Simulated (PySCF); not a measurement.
Values are calculated unless marked as measured or tabulated.
# Si3GeH9O

The system: Si3GeH9O, a small molecule (built as: Ge site whose three back bonds go to SiH3, SiH3, OSiH3); neutral, doublet. The structure, one conformer, was relaxed in the gas phase by PBE0-D3(BJ)/def2-SVP. No frequency run checks that it is a minimum.

SMILES: [SiH3][O][Ge]([SiH3])[SiH3]

| atom | x (Å) | y (Å) | z (Å) |
| --- | --- | --- | --- |
| Ge1 | 0.617 | -0.362 | 0.650 |
| Si2 | 1.861 | -1.928 | -0.669 |
| Si3 | 0.895 | 1.971 | 0.135 |
| O4 | -1.096 | -0.818 | 0.349 |
| Si5 | -2.557 | -0.050 | 0.522 |
| H6 | 1.517 | -1.806 | -2.120 |
| H7 | 3.318 | -1.650 | -0.480 |
| H8 | 1.552 | -3.312 | -0.203 |
| H9 | 0.473 | 2.292 | -1.264 |
| H10 | 0.094 | 2.798 | 1.087 |
| H11 | 2.346 | 2.289 | 0.303 |
| H12 | -2.985 | -0.019 | 1.954 |
| H13 | -3.578 | -0.783 | -0.280 |
| H14 | -2.464 | 1.363 | 0.030 |

EPR values by unrestricted B3LYP, IGLO-III on O Si, def2-TZVP-core on Ge, pcH-1 on H (-core: s and p functions uncontracted, three tight s functions added).

Question: Predict g and the largest hyperfine couplings. Where does the spin sit?

Answer: g = 1.9936, 2.0019, 2.0311. The spin sits on Ge1 (75 %, bonded to 1 O + 2 Si) by Mulliken populations.
| atom | isotope | isotropic (MHz) | dipolar, principal values (MHz) |
| --- | --- | --- | --- |
| Ge1 | 73Ge | -164.8 | -57.9, 28.9, 29.0 |
| Si2 | 29Si | -60.5 | -17.6, 7.5, 10.1 |
| Si3 | 29Si | -60.4 | -17.7, 7.4, 10.2 |
| H9 | 1H | 64.3 | -2.6, 0.0, 2.6 |
| H6 | 1H | 62.5 | -2.6, 0.0, 2.6 |
| O4 | 17O | -15.0 | -29.7, 14.6, 15.1 |

Question: How do the isotropic couplings move with BHandHLYP?

Answer: Ge1 -164.8 to -183.3 MHz, Si2 -60.5 to -59.4 MHz, Si3 -60.4 to -60.6 MHz, H9 64.3 to 62.9 MHz.

Hyperfine couplings lack scalar relativity, which matters from Cu on.

The 2 runs behind this took 7.1 min in all, one thread each of Arm Neoverse V2 on a shared host, launched as `OMP_NUM_THREADS=1 python cluster_run.py task.json out`.
